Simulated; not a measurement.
Program: an electronic-structure code.

The input (input.yaml):

```yaml
crystal:
  lattice:
    - [7.559526, 0.0, 0.0]
    - [0.0, 7.559526, 0.0]
    - [0.0, 0.0, 7.559526]
  atoms:
    - { symbol: B, position: [0.30824737, 0.39498023, 0.73786694] }
    - { symbol: F, position: [0.30085845, 0.53257659, 0.83642708] }
    - { symbol: F, position: [0.46413832, 0.34572809, 0.66916488] }
    - { symbol: F, position: [0.16796182, 0.31369369, 0.68834985] }
    - { symbol: B, position: [0.5591241, 0.13632247, 0.39507609] }
    - { symbol: F, position: [0.70771394, 0.08516369, 0.47321778] }
    - { symbol: F, position: [0.53637963, 0.2705042, 0.29128146] }
    - { symbol: F, position: [0.41725937, 0.03549556, 0.41519946] }
    - { symbol: B, position: [0.85551645, 0.62023417, 0.15836817] }
    - { symbol: F, position: [0.8571721, 0.7870544, 0.2200644] }
    - { symbol: F, position: [0.9947882, 0.51392869, 0.18052524] }
    - { symbol: F, position: [0.71167487, 0.55434573, 0.08081238] }
    - { symbol: B, position: [0.86391492, -0.01184745, 0.99085865] }
    - { symbol: F, position: [0.96072314, 0.08399707, 1.09216465] }
    - { symbol: F, position: [0.93702955, -0.14307102, 0.90066388] }
    - { symbol: F, position: [0.69719478, 0.03008807, 0.94928312] }
    - { symbol: B, position: [0.61658574, 0.64445409, 0.53652643] }
    - { symbol: F, position: [0.76300123, 0.56998876, 0.47998445] }
    - { symbol: F, position: [0.49316403, 0.70049224, 0.42030003] }
    - { symbol: F, position: [0.59929262, 0.68877855, 0.69850847] }
    - { symbol: B, position: [0.33921537, 0.02266567, 0.9062346] }
    - { symbol: F, position: [0.35584776, -0.03278167, 0.73639664] }
    - { symbol: F, position: [0.32757867, 0.18807604, 0.9653636] }
    - { symbol: F, position: [0.30355001, -0.09102185, 1.03032432] }
basis:
  ecutwfc: 420.0
kpoints:
  mp_grid: { grid: [1, 1, 1] }
hamiltonian:
  xc: lda
scf:
  occupations: { method: fermi_dirac, width: 0.05 }
  lower_state_search: "off"
  max_iter: 79
md:
  timestep: 1.5
  n_steps: 25
  ensemble: nvt_nose_hoover
  temperature: 400.0
  initial_velocities: maxwell_boltzmann
  seed: 848769
  nose_hoover: { tau: 50.0, chain_length: 3 }
  masses: [{ species: B, mass: 0.0 }]
```

Command:

```bash
$ dft run input.yaml --threads 1 --pin off --max-ram 3072MiB --backend cpu --events-out ev --progress --plain --runs-dir out
```

**Question.** What happens when this is run?

**Answer.** The input was rejected before any iteration.

```
Error: invalid value for `md.masses[].mass`: must be finite and > 0; got 0 u
```

Time and hardware: the LDA dynamics run behind this (24 atoms in its input) lasted 0.03 s of wall time on one thread of Intel Xeon Platinum 8259CL (Skylake/Cascade Lake), with a peak memory of 0.068 GiB. The host was shared, so the time is rough. The program was a development build.
